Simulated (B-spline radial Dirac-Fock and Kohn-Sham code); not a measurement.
**Atomic meitnerium: differential elastic cross section for electrons at 50 eV**

These are calculated numbers from an atomic code on a B-spline grid; the model is relativistic (Dirac) partial waves in the static field of the Dirac-Fock atom with Furness-McCarthy exchange, without polarisation or absorption potentials. Below a few hundred eV the neglected polarisation potential matters, most of all at small angles.

| θ (°) | dσ/dΩ (a₀²/sr) | Sherman function |
| --- | --- | --- |
| 0 | 63.6 | 0.000 |
| 1 | 63.5 | 0.000 |
| 2 | 63.1 | 0.000 |
| 3 | 62.4 | 0.000 |
| 5 | 60.2 | 0.000 |
| 7 | 57.0 | 0.000 |
| 10 | 51.0 | 0.001 |
| 15 | 39.2 | 0.005 |
| 20 | 27.8 | 0.016 |
| 25 | 18.8 | 0.038 |
| 30 | 12.8 | 0.078 |
| 40 | 7.07 | 0.196 |
| 50 | 4.59 | 0.298 |
| 60 | 2.43 | 0.379 |
| 70 | 0.937 | 0.265 |
| 80 | 0.675 | -0.541 |
| 90 | 1.13 | -0.628 |
| 100 | 1.37 | -0.530 |
| 110 | 1.04 | -0.495 |
| 120 | 0.498 | -0.513 |
| 130 | 0.192 | -0.347 |
| 140 | 0.255 | 0.051 |
| 150 | 0.512 | 0.035 |
| 160 | 0.759 | 0.001 |
| 170 | 0.907 | -0.007 |
| 180 | 0.953 | 0.000 |

Question: What integrated cross sections go with this distribution?

Answer: The total elastic cross section is 46.4 a₀², the first transport cross section 13.8 a₀² and the second, weighted with (3/2) sin²θ, 22.7 a₀². The mean deflection is ⟨1 − cos θ⟩ = 0.298, and 10 % of the collisions scatter beyond 90°.

On this grid of angles the cross section has minima near 80°, 130°, from interference among the few low partial waves with large phase shifts.
